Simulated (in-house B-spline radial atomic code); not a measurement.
Successive ionisation energies of uranium; each step leads to the configuration of the next row (after the last: [Ar] 3d3/2(3)). Dirac energy differences include first-order Breit, QED and recoil terms. NIST's values go from ground level to ground level; the uncertainty of those that are theory runs from under 0.1 % in few-electron ions to several per cent in heavy many-electron ones. Computed with a radial B-spline atomic code at the basis-set limit: Dirac-Hartree-Fock, jj configuration that fills j = l - 1/2 first, finite nuclei.

A number in brackets counts the electrons of a j subshell.

```json
{"ion": "U57+", "configuration": "[Ar] 3d10 4s2 4p1/2(2) 4p3/2(3)", "ionisation energy (eV)": "3676.5", "tabulated value (eV)": "3675", "tabulated kind": "tabulated theory", "computed minus tabulated (eV)": "1", "highest orbital": "4p3/2", "largest mean radius (bohr)": "0.30986"}
{"ion": "U58+", "configuration": "[Ar] 3d10 4s2 4p1/2(2) 4p3/2(2)", "ionisation energy (eV)": "3751.5", "tabulated value (eV)": "3753", "tabulated kind": "tabulated theory", "computed minus tabulated (eV)": "-2", "highest orbital": "4p3/2", "largest mean radius (bohr)": "0.30858"}
{"ion": "U59+", "configuration": "[Ar] 3d10 4s2 4p1/2(2) 4p3/2(1)", "ionisation energy (eV)": "3827.0", "tabulated value (eV)": "3827", "tabulated kind": "tabulated theory", "computed minus tabulated (eV)": "0", "highest orbital": "4p3/2", "largest mean radius (bohr)": "0.30731"}
{"ion": "U60+", "configuration": "[Ar] 3d10 4s2 4p1/2(2)", "ionisation energy (eV)": "4213.4", "tabulated value (eV)": "4214", "tabulated kind": "tabulated theory", "computed minus tabulated (eV)": "-1", "highest orbital": "4p1/2", "largest mean radius (bohr)": "0.28754"}
{"ion": "U61+", "configuration": "[Ar] 3d10 4s2 4p1/2(1)", "ionisation energy (eV)": "4299.1", "tabulated value (eV)": "4299", "tabulated kind": "tabulated theory", "computed minus tabulated (eV)": "0", "highest orbital": "4p1/2", "largest mean radius (bohr)": "0.28658"}
{"ion": "U62+", "configuration": "[Ar] 3d10 4s2", "ionisation energy (eV)": "4512.6", "tabulated value (eV)": "4513", "tabulated kind": "tabulated theory", "computed minus tabulated (eV)": "0", "highest orbital": "4s1/2", "largest mean radius (bohr)": "0.28563"}
{"ion": "U63+", "configuration": "[Ar] 3d10 4s1", "ionisation energy (eV)": "4597.5", "tabulated value (eV)": "4598", "tabulated kind": "semi-empirical", "computed minus tabulated (eV)": "0", "highest orbital": "4s1/2", "largest mean radius (bohr)": "0.28447"}
{"ion": "U64+", "configuration": "[Ar] 3d10", "ionisation energy (eV)": "7392.3", "tabulated value (eV)": "7393", "tabulated kind": "tabulated theory", "computed minus tabulated (eV)": "-1", "highest orbital": "3d5/2", "largest mean radius (bohr)": "0.15175"}
{"ion": "U65+", "configuration": "[Ar] 3d3/2(4) 3d5/2(5)", "ionisation energy (eV)": "7562.2", "tabulated value (eV)": "7550", "tabulated kind": "tabulated theory", "computed minus tabulated (eV)": "12", "highest orbital": "3d5/2", "largest mean radius (bohr)": "0.15108"}
{"ion": "U66+", "configuration": "[Ar] 3d3/2(4) 3d5/2(4)", "ionisation energy (eV)": "7733.7", "tabulated value (eV)": "7730", "tabulated kind": "tabulated theory", "computed minus tabulated (eV)": "4", "highest orbital": "3d5/2", "largest mean radius (bohr)": "0.15041"}
{"ion": "U67+", "configuration": "[Ar] 3d3/2(4) 3d5/2(3)", "ionisation energy (eV)": "7906.8", "tabulated value (eV)": "7910", "tabulated kind": "tabulated theory", "computed minus tabulated (eV)": "-3", "highest orbital": "3d5/2", "largest mean radius (bohr)": "0.14975"}
{"ion": "U68+", "configuration": "[Ar] 3d3/2(4) 3d5/2(2)", "ionisation energy (eV)": "8081.4", "tabulated value (eV)": "8090", "tabulated kind": "tabulated theory", "computed minus tabulated (eV)": "-9", "highest orbital": "3d5/2", "largest mean radius (bohr)": "0.1491"}
{"ion": "U69+", "configuration": "[Ar] 3d3/2(4) 3d5/2(1)", "ionisation energy (eV)": "8257.6", "tabulated value (eV)": "8260", "tabulated kind": "tabulated theory", "computed minus tabulated (eV)": "-2", "highest orbital": "3d5/2", "largest mean radius (bohr)": "0.14844"}
{"ion": "U70+", "configuration": "[Ar] 3d3/2(4)", "ionisation energy (eV)": "8647.2", "tabulated value (eV)": "8650", "tabulated kind": "tabulated theory", "computed minus tabulated (eV)": "-3", "highest orbital": "3d3/2", "largest mean radius (bohr)": "0.14779"}
```

(1) Where is the largest jump?

Results:

(1) From U63+ to U64+, by a factor of 1.61 (4597.5 to 7392.3 eV); the highest orbital goes from 4s1/2 to 3d5/2.

Time and hardware: 15 timed runs behind this took 0.2 to 0.64 s of wall time each (median 0.41 s), on one thread (processor not recorded).
